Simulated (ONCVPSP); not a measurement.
## How hard is this Hf ONCV potential?

Hf (Z = 72), optimised norm-conserving Vanderbilt (ONCV), made with ONCVPSP 4.0.1 (PBE, scalar-relativistic). Core [Xe] 4f14, reference 5d2 6s1 6p1. Waves: 6s: rc 2.90 bohr, ncon 4, nbas 7, qcut 1.9 1/bohr, 1 projector; 6p: rc 3.50 bohr, ncon 5, nbas 9, qcut 2.3 1/bohr, 2 projectors, debl 1 Ha; 5d: rc 3.10 bohr, ncon 3, nbas 8, qcut 4.8 1/bohr, 2 projectors, debl 2.1 Ha. Local part: polynomial inside 2.30 bohr (lpopt 2, dvloc0 0 Ha). Core correction: polynomial model core, fcfact 0.7.

Question: For each optimised wave give the share of its norm inside rc, the residual kinetic energy above qcut (Ha) and the cutoffs (Ha) for errors of 10, 1, 0.1 and 0.01 mHa per electron.

Answer:

```
         wave  norm inside rc  residual KE  10 mHa  1 mHa  0.1 mHa  0.01 mHa
           6s           0.384      6.5e-03     1.5    5.9     12.9      15.4
           6p           0.242      9.9e-05     0.4    1.6      2.7       5.9
p projector 2           0.181      6.3e-03     2.5    8.9     25.2      28.8
           5d           0.779      6.3e-07     6.2    8.0      9.2      10.5
d projector 2           0.219      2.9e-05     8.0    9.5     11.2      18.4
```

The occupied waves need 8.0 Ha and 13 Ha for 1 and 0.1 mHa. Note: no bound ghost flagged; GHOST(+) flagged for s at 9.9 eV. 1 of 4 tests not solved or not reliable.

Timing: the ONCVPSP run behind this took 7.8 s of wall time on one thread (processor not recorded).
